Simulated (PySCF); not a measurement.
PySCF job for sulfuric acid (H2O4S), SMILES OS(O)(=O)=O, CAM-B3LYP/def2-TZVP. Geometry optimised at TPSSh-D3(BJ)/def2-SVP. The values are those of a single conformer.

```python
import numpy as np
from pyscf import gto, scf, dft, lo
from pyscf.data import radii
from pyscf.prop.polarizability import rks as pol

mol = gto.M(
    atom='''
    O    -0.68655472   -1.05547189    0.86221576
    S     0.00000000    0.00000000   -0.16902536
    O     1.10432374   -0.65558667   -0.83583327
    O    -1.10432369    0.65558664   -0.83583334
    O     0.68655467    1.05547191    0.86221578
    H     0.00312496   -1.68781262    1.14114319
    H    -0.00312502    1.68781264    1.14114315
    ''',
    basis='def2-TZVP',
    charge=0,
    spin=0,
    symmetry=True,
    max_memory=1600,
    verbose=4,
)
mf = dft.RKS(mol, xc='cam-b3lyp').density_fit(auxbasis='def2-universal-jkfit')
mf.grids.level = 3
mf.conv_tol = 1e-10
mf.max_cycle = 100
mf.kernel()
mf.analyze()

# [left out here: the lines that compute and print the populations, bond orders and multipoles]
```

Log of the run:

```
PySCF version 2.14.0

[INPUT] verbose = 4
[INPUT] num. atoms = 7
[INPUT] num. electrons = 50
[INPUT] charge = 0
[INPUT] spin (= nelec alpha-beta = 2S) = 0
[INPUT] symmetry True subgroup None
[INPUT] Mole.unit = angstrom
[INPUT] Symbol           X                Y                Z      unit          X                Y                Z       unit  Magmom
[INPUT]  1 O     -0.686554720000  -1.055471890000   0.862215760000 AA   -1.297400390327  -1.994552804277   1.629351646684 Bohr   0.0
[INPUT]  2 S      0.000000000000   0.000000000000  -0.169025360000 AA    0.000000000000   0.000000000000  -0.319411638506 Bohr   0.0
[INPUT]  3 O      1.104323740000  -0.655586670000  -0.835833270000 AA    2.086869421455  -1.238879257216  -1.579495966100 Bohr   0.0
[INPUT]  4 O     -1.104323690000   0.655586640000  -0.835833340000 AA   -2.086869326969   1.238879200524  -1.579496098380 Bohr   0.0
[INPUT]  5 O      0.686554670000   1.055471910000   0.862215780000 AA    1.297400295841   1.994552842072   1.629351684478 Bohr   0.0
[INPUT]  6 H      0.003124960000  -1.687812620000   1.141143190000 AA    0.005905318550  -3.189503601385   2.156448098013 Bohr   0.0
[INPUT]  7 H     -0.003125020000   1.687812640000   1.141143150000 AA   -0.005905431934   3.189503639179   2.156448022423 Bohr   0.0

nuclear repulsion = 284.002399396077
point group symmetry = C2
symmetry origin: [-2.26767131e-09 -2.26767137e-09  7.55890470e-10]
symmetry axis x: [ 1.00000000e+00  7.97687848e-09 -2.09670097e-08]
symmetry axis y: [ 7.97687801e-09 -1.00000000e+00 -2.24209537e-08]
symmetry axis z: [ 2.09670099e-08 -2.24209533e-08  1.00000000e+00]
num. orbitals of irrep A = 87
num. orbitals of irrep B = 86
number of shells = 65
number of NR pGTOs = 263
number of NR cGTOs = 173
basis = def2-TZVP
ecp = {}


[settings echo left out]
init E= -701.538478105452
HOMO (B) = -0.426859312784305  LUMO (A) = -0.0271250453080114  gap/eV = 10.87732
cycle= 1 E= -700.035901846065  delta_E=  1.5  |g|= 1.35  |ddm|= 2.56
[...]
MO #105 (A #53), energy= 2.88978139283443 occ= 0
MO #106 (A #54), energy= 2.96003269621487 occ= 0
MO #107 (A #55), energy= 3.01787148939896 occ= 0
MO #108 (B #53), energy= 3.02388286030594 occ= 0
MO #109 (A #56), energy= 3.05559648127086 occ= 0
MO #110 (B #54), energy= 3.10428861180531 occ= 0
MO #111 (B #55), energy= 3.17266037822 occ= 0
MO #112 (A #57), energy= 3.40708418507698 occ= 0
MO #113 (A #58), energy= 3.70295582508615 occ= 0
MO #114 (B #56), energy= 3.8062688008277 occ= 0
MO #115 (B #57), energy= 3.83917963836312 occ= 0
MO #116 (A #59), energy= 4.0094384222622 occ= 0
MO #117 (B #58), energy= 4.10374470663495 occ= 0
MO #118 (A #60), energy= 5.11015047287221 occ= 0
MO #119 (A #61), energy= 5.11282244696889 occ= 0
MO #120 (B #59), energy= 5.11336737972664 occ= 0
MO #121 (B #60), energy= 5.14422973823218 occ= 0
MO #122 (B #61), energy= 5.16005265694399 occ= 0
MO #123 (A #62), energy= 5.17331722072355 occ= 0
MO #124 (B #62), energy= 5.17443148465928 occ= 0
MO #125 (A #63), energy= 5.17559983452355 occ= 0
MO #126 (A #64), energy= 5.17874554937757 occ= 0
MO #127 (B #63), energy= 5.18114218771899 occ= 0
MO #128 (A #65), energy= 5.23480705838365 occ= 0
MO #129 (A #66), energy= 5.26759324272315 occ= 0
MO #130 (B #64), energy= 5.27780986987737 occ= 0
MO #131 (B #65), energy= 5.28687255494406 occ= 0
MO #132 (A #67), energy= 5.31196889255394 occ= 0
MO #133 (B #66), energy= 5.38355339524762 occ= 0
MO #134 (A #68), energy= 5.38631255081414 occ= 0
MO #135 (B #67), energy= 5.41917936610801 occ= 0
MO #136 (A #69), energy= 5.42361657789888 occ= 0
MO #137 (A #70), energy= 5.44615395766446 occ= 0
MO #138 (B #68), energy= 5.4766761649183 occ= 0
MO #139 (B #69), energy= 5.66843027909254 occ= 0
MO #140 (A #71), energy= 5.67116011324112 occ= 0
MO #141 (A #72), energy= 5.71253930406371 occ= 0
MO #142 (B #70), energy= 5.73821038900032 occ= 0
MO #143 (B #71), energy= 5.84981219151338 occ= 0
MO #144 (B #72), energy= 6.14595968908629 occ= 0
MO #145 (A #73), energy= 6.16467148399872 occ= 0
MO #146 (B #73), energy= 6.30303377441195 occ= 0
MO #147 (A #74), energy= 6.3148045526142 occ= 0
MO #148 (A #75), energy= 6.34627121177632 occ= 0
MO #149 (A #76), energy= 6.36298545815232 occ= 0
MO #150 (B #74), energy= 6.41640795502913 occ= 0
MO #151 (B #75), energy= 6.45571520674858 occ= 0
MO #152 (B #76), energy= 6.49971374639409 occ= 0
MO #153 (A #77), energy= 6.57572100841531 occ= 0
MO #154 (B #77), energy= 6.59143388789647 occ= 0
MO #155 (A #78), energy= 6.6776235888663 occ= 0
MO #156 (A #79), energy= 6.71325108391785 occ= 0
MO #157 (B #78), energy= 6.73228538389482 occ= 0
MO #158 (B #79), energy= 6.79895007578113 occ= 0
MO #159 (A #80), energy= 6.81472620689334 occ= 0
MO #160 (B #80), energy= 6.8507968862021 occ= 0
MO #161 (A #81), energy= 6.88801228131016 occ= 0
MO #162 (A #82), energy= 6.92129339633483 occ= 0
MO #163 (B #81), energy= 6.96951190903567 occ= 0
MO #164 (B #82), energy= 7.0116077817827 occ= 0
MO #165 (A #83), energy= 7.11704298503218 occ= 0
MO #166 (B #83), energy= 9.15912531188053 occ= 0
MO #167 (A #84), energy= 9.26566344624221 occ= 0
MO #168 (B #84), energy= 9.64756986359987 occ= 0
MO #169 (A #85), energy= 22.052738504794 occ= 0
MO #170 (A #86), energy= 43.2978647715811 occ= 0
MO #171 (B #85), energy= 43.4294663293314 occ= 0
MO #172 (A #87), energy= 43.4459611681742 occ= 0
MO #173 (B #86), energy= 43.6211048375152 occ= 0
 ** Mulliken pop on meta-lowdin orthogonal AOs  **
 ** Mulliken pop  **
pop of  0 O 1s            1.99995
pop of  0 O 2s            1.69933
pop of  0 O 3s            0.00570
pop of  0 O 4s            0.00194
pop of  0 O 5s            0.00021
pop of  0 O 2px           1.67377
pop of  0 O 2py           1.54070
pop of  0 O 2pz           1.69981
pop of  0 O 3px           0.00319
pop of  0 O 3py           0.00628
pop of  0 O 3pz           0.00531
pop of  0 O 4px           0.00136
pop of  0 O 4py           0.00148
pop of  0 O 4pz           0.00143
pop of  0 O 3dxy          0.00629
pop of  0 O 3dyz          0.00367
pop of  0 O 3dz^2         0.00303
pop of  0 O 3dxz          0.00482
pop of  0 O 3dx2-y2       0.00306
pop of  0 O 4dxy          0.00059
pop of  0 O 4dyz          0.00064
pop of  0 O 4dz^2         0.00044
pop of  0 O 4dxz          0.00058
pop of  0 O 4dx2-y2       0.00048
pop of  0 O 4f-3          0.00010
pop of  0 O 4f-2          0.00056
pop of  0 O 4f-1          0.00038
pop of  0 O 4f+0          0.00019
pop of  0 O 4f+1          0.00009
pop of  0 O 4f+2          0.00022
pop of  0 O 4f+3          0.00017
pop of  1 S 1s            1.99999
pop of  1 S 2s            1.99963
pop of  1 S 3s            1.04358
pop of  1 S 4s            0.01452
pop of  1 S 5s            0.00042
pop of  1 S 2px           1.99988
pop of  1 S 2py           1.99988
pop of  1 S 2pz           1.99988
pop of  1 S 3px           0.79859
pop of  1 S 3py           0.84747
pop of  1 S 3pz           0.84147
pop of  1 S 4px           0.02729
pop of  1 S 4py           0.01588
pop of  1 S 4pz           0.01964
pop of  1 S 5px           0.00760
pop of  1 S 5py           0.00451
pop of  1 S 5pz           0.00529
pop of  1 S 6px           0.00054
pop of  1 S 6py           0.00030
pop of  1 S 6pz           0.00030
pop of  1 S 3dxy          0.03368
pop of  1 S 3dyz          0.03958
pop of  1 S 3dz^2         0.04232
pop of  1 S 3dxz          0.03075
pop of  1 S 3dx2-y2       0.04620
pop of  1 S 4dxy          0.00898
pop of  1 S 4dyz          0.00742
pop of  1 S 4dz^2         0.00382
pop of  1 S 4dxz          0.00865
pop of  1 S 4dx2-y2       0.00539
pop of  1 S 4f-3          0.00229
pop of  1 S 4f-2          0.00282
pop of  1 S 4f-1          0.00150
pop of  1 S 4f+0          0.00072
pop of  1 S 4f+1          0.00173
pop of  1 S 4f+2          0.00208
pop of  1 S 4f+3          0.00135
pop of  2 O 1s            1.99995
pop of  2 O 2s            1.78994
pop of  2 O 3s            0.00875
pop of  2 O 4s            0.00263
pop of  2 O 5s            0.00020
pop of  2 O 2px           1.56120
pop of  2 O 2py           1.67849
pop of  2 O 2pz           1.67965
pop of  2 O 3px           0.00317
pop of  2 O 3py           0.00412
pop of  2 O 3pz           0.00370
pop of  2 O 4px           0.00247
pop of  2 O 4py           0.00124
pop of  2 O 4pz           0.00108
pop of  2 O 3dxy          0.00800
pop of  2 O 3dyz          0.00423
pop of  2 O 3dz^2         0.00525
pop of  2 O 3dxz          0.00818
pop of  2 O 3dx2-y2       0.00726
pop of  2 O 4dxy          0.00087
pop of  2 O 4dyz          0.00056
pop of  2 O 4dz^2         0.00067
pop of  2 O 4dxz          0.00090
pop of  2 O 4dx2-y2       0.00092
pop of  2 O 4f-3          0.00044
pop of  2 O 4f-2          0.00058
pop of  2 O 4f-1          0.00014
pop of  2 O 4f+0          0.00026
pop of  2 O 4f+1          0.00039
pop of  2 O 4f+2          0.00039
pop of  2 O 4f+3          0.00042
pop of  3 O 1s            1.99995
pop of  3 O 2s            1.78994
pop of  3 O 3s            0.00875
pop of  3 O 4s            0.00263
pop of  3 O 5s            0.00020
pop of  3 O 2px           1.56120
pop of  3 O 2py           1.67849
pop of  3 O 2pz           1.67965
pop of  3 O 3px           0.00317
pop of  3 O 3py           0.00412
pop of  3 O 3pz           0.00370
pop of  3 O 4px           0.00247
pop of  3 O 4py           0.00124
pop of  3 O 4pz           0.00108
pop of  3 O 3dxy          0.00800
pop of  3 O 3dyz          0.00423
pop of  3 O 3dz^2         0.00525
pop of  3 O 3dxz          0.00818
pop of  3 O 3dx2-y2       0.00726
pop of  3 O 4dxy          0.00087
pop of  3 O 4dyz          0.00056
pop of  3 O 4dz^2         0.00067
pop of  3 O 4dxz          0.00090
pop of  3 O 4dx2-y2       0.00092
pop of  3 O 4f-3          0.00044
pop of  3 O 4f-2          0.00058
pop of  3 O 4f-1          0.00014
pop of  3 O 4f+0          0.00026
pop of  3 O 4f+1          0.00039
pop of  3 O 4f+2          0.00039
pop of  3 O 4f+3          0.00042
pop of  4 O 1s            1.99995
pop of  4 O 2s            1.69933
pop of  4 O 3s            0.00570
pop of  4 O 4s            0.00194
pop of  4 O 5s            0.00021
pop of  4 O 2px           1.67378
pop of  4 O 2py           1.54070
pop of  4 O 2pz           1.69981
pop of  4 O 3px           0.00319
pop of  4 O 3py           0.00628
pop of  4 O 3pz           0.00531
pop of  4 O 4px           0.00136
pop of  4 O 4py           0.00148
pop of  4 O 4pz           0.00143
pop of  4 O 3dxy          0.00629
pop of  4 O 3dyz          0.00367
pop of  4 O 3dz^2         0.00303
pop of  4 O 3dxz          0.00482
pop of  4 O 3dx2-y2       0.00306
pop of  4 O 4dxy          0.00059
pop of  4 O 4dyz          0.00064
pop of  4 O 4dz^2         0.00044
pop of  4 O 4dxz          0.00058
pop of  4 O 4dx2-y2       0.00048
pop of  4 O 4f-3          0.00010
pop of  4 O 4f-2          0.00056
pop of  4 O 4f-1          0.00038
pop of  4 O 4f+0          0.00019
pop of  4 O 4f+1          0.00009
pop of  4 O 4f+2          0.00022
pop of  4 O 4f+3          0.00017
pop of  5 H 1s            0.60586
pop of  5 H 2s            0.00966
pop of  5 H 3s            0.00623
pop of  5 H 2px           0.00099
pop of  5 H 2py           0.00126
pop of  5 H 2pz           0.00122
pop of  6 H 1s            0.60586
pop of  6 H 2s            0.00966
pop of  6 H 3s            0.00623
pop of  6 H 2px           0.00099
pop of  6 H 2py           0.00126
pop of  6 H 2pz           0.00122
 [note: PySCF takes these on meta-Lowdin orbitals]
 ** Mulliken atomic charges  **
charge of    0O =     -0.66578
charge of    1S =      2.13408
charge of    2O =     -0.77605
charge of    3O =     -0.77605
charge of    4O =     -0.66578
charge of    5H =      0.37479
charge of    6H =      0.37479
Dipole moment(X, Y, Z, Debye): -0.00000, -0.00000,  3.14628
Mulliken charges [-0.396   0.896  -0.4021 -0.4021 -0.396   0.3501  0.3501] spin [0. 0. 0. 0. 0. 0. 0.]
lowdin charges [-0.1793  0.53   -0.273  -0.273  -0.1793  0.1873  0.1873] spin [0. 0. 0. 0. 0. 0. 0.]
meta_lowdin charges [-0.6658  2.1341 -0.7761 -0.7761 -0.6658  0.3748  0.3748] spin [0. 0. 0. 0. 0. 0. 0.]
IAO charges [-0.7226  2.3741 -0.8581 -0.8581 -0.7226  0.3937  0.3937] spin [0. 0. 0. 0. 0. 0. 0.]
bond order O1-S2: Mayer 1.090, Wiberg (Lowdin) 1.452
bond order O1-O3: Mayer 0.032, Wiberg (Lowdin) 0.115
bond order S2-O3: Mayer 1.951, Wiberg (Lowdin) 2.411
bond order O1-O4: Mayer 0.012, Wiberg (Lowdin) 0.104
bond order S2-O4: Mayer 1.951, Wiberg (Lowdin) 2.411
bond order O3-O4: Mayer 0.044, Wiberg (Lowdin) 0.125
bond order S2-O5: Mayer 1.090, Wiberg (Lowdin) 1.452
bond order O3-O5: Mayer 0.012, Wiberg (Lowdin) 0.104
bond order O4-O5: Mayer 0.032, Wiberg (Lowdin) 0.115
bond order O1-H6: Mayer 0.853, Wiberg (Lowdin) 1.024
bond order O5-H7: Mayer 0.853, Wiberg (Lowdin) 1.024
dipole / D [-0.     -0.      3.1463] traceless quadrupole (Buckingham) / D A [[-8.8538 -0.9815 -0.    ]
 [-0.9815  8.791  -0.    ]
 [-0.     -0.      0.0628]]
ESP charges [-0.5211  0.9929 -0.4207 -0.4207 -0.5211  0.4453  0.4453]
Isotropic polarizability 32.544563763
Polarizability anisotropy 2.14061300647
 [note: in bohr^3; PySCF takes this from the diagonal elements only (32.92, 33.55, 31.16). In this frame the xy element is -2.51, so the true anisotropy is considerably larger]
```

The calculation finished and met its thresholds.
